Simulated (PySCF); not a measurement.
**Es⁹⁷⁺ (einsteinium, charge +97): Hartree-Fock from Schrödinger to Dirac-Coulomb-Breit**

Occupied: 1s1/2. Hartree-Fock calculated with PySCF 2.14 in an even-tempered Gaussian basis (15 s from 35 bohr⁻², ratio 2.7; 13 p from 42 bohr⁻², ratio 2.7), Gaussian nucleus throughout. NR is non-relativistic, sf-X2C the spin-free one-electron X2C Hamiltonian, X2C adds the bare one-electron spin-orbit term, X2C-SNSO screens it by Boettger's factors, DC is four-component Dirac-Coulomb, and the Gaunt and Breit terms are added at first order (total energies over the DC spinors, levels after relaxing the spinors in that mean field). QED terms are absent. Levels marked empty are virtual spinors of this ion.

| Hamiltonian | E (hartree) |
| --- | --- |
| NR | -9737.6483 |
| sf-X2C | -11470.7445 |
| X2C | -11470.7445 |
| X2C-SNSO | -11470.7445 |
| DC | -11479.7199 |
| DC+Gaunt | -11464.0935 |
| DC+Breit | -11464.0935 |

```tsv
level (eV)	NR	sf-X2C	X2C	X2C-SNSO	DC	DC+Gaunt	DC+Breit
1s1/2	-131648.8	-154864.0	-154864.0	-154864.0	-155106.6	-154683.9	-154683.9
2s1/2 (empty)	-32267.3	-39525.7	-39525.7	-39525.7	-39559.7	-39508.0	-39514.6
2p1/2 (empty)	-32083.1	-34625.7	-39306.6	-39240.0	-39238.2	-39131.9	-39144.4
2p3/2 (empty)	-32083.1	-34625.7	-33112.4	-33126.0	-33141.4	-33097.8	-33110.5
3s1/2 (empty)	-14254.3	-16766.0	-16766.0	-16766.0	-16775.7	-16761.5	-16763.5
```

Q: How large are the two-electron picture-change error of X2C and the Breit correction in the total energy?

A: X2C-1e lies 8.9754 hartree above Dirac-Coulomb; Gaunt adds 15.6264 and the full Breit term 15.6264 hartree.

```json
{"interval (eV)": "2p3/2 − 2p1/2", "X2C": "6194", "X2C-SNSO": "6114", "DC": "6097", "DC+Gaunt": "6034", "DC+Breit": "6034"}
```

Weight of the small component: 1s1/2 0.152, 2s1/2 0.0387, 2p1/2 0.0387, 2p3/2 0.0326, 3s1/2 0.0166.

Koopmans' value for the highest occupied level at DC+Breit: 154683.9 eV, against an ionisation energy of 154344 ± 6 eV (theoretical estimate listed by NIST; NIST Atomic Spectra Database, ionization energies); the former lacks relaxation, correlation, QED and recoil.

The whole ladder took 55 s of wall time on 1 thread of Intel(R) Xeon(R) Platinum 8375C CPU @ 2.90GHz (shared host), launched as `OMP_NUM_THREADS=1 python relrun2.py TASK.json OUT` (a driver that calls PySCF for each Hamiltonian).
